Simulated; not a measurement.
Species: sum formula H$_{5}$SiNO$_{3}$ (charge 0, singlet). SMILES: [Si](N)(O)(O)O

Atoms: N1, Si2, O3, O4, O5, H6, H7, H8, H9, H10. Bonds: N1-Si2, N1-H6, N1-H7, Si2-O3, Si2-O4, Si2-O5, O3-H8, O4-H9, O5-H10.

Optimised bond lengths (Å) and angles (degrees) at several levels: HF/def2-TZVP with the program; PBE/def2-TZVP with the program; r2SCAN/def2-TZVP with the program; B3LYP-D3(BJ)/def2-TZVP with the program; wB97X-V/def2-TZVP with the program.

| coordinate | HF/def2-TZVP | PBE/def2-TZVP | r2SCAN/def2-TZVP | B3LYP-D3(BJ)/def2-TZVP | wB97X-V/def2-TZVP |
|---|---|---|---|---|---|
| N1-Si2 | 1.697 | 1.717 | 1.704 | 1.706 | 1.706 |
| N1-H6 | 0.995 | 1.017 | 1.009 | 1.009 | 1.009 |
| Si2-O3 | 1.613 | 1.646 | 1.630 | 1.633 | 1.632 |
| Si2-O4 | 1.623 | 1.658 | 1.642 | 1.644 | 1.643 |
| O3-H8 | 0.940 | 0.970 | 0.961 | 0.960 | 0.960 |
| Si2-N1-H6 | 119.9 | 118.4 | 118.9 | 119.3 | 119.1 |
| H6-N1-H7 | 110.8 | 110.2 | 110.2 | 110.7 | 110.7 |
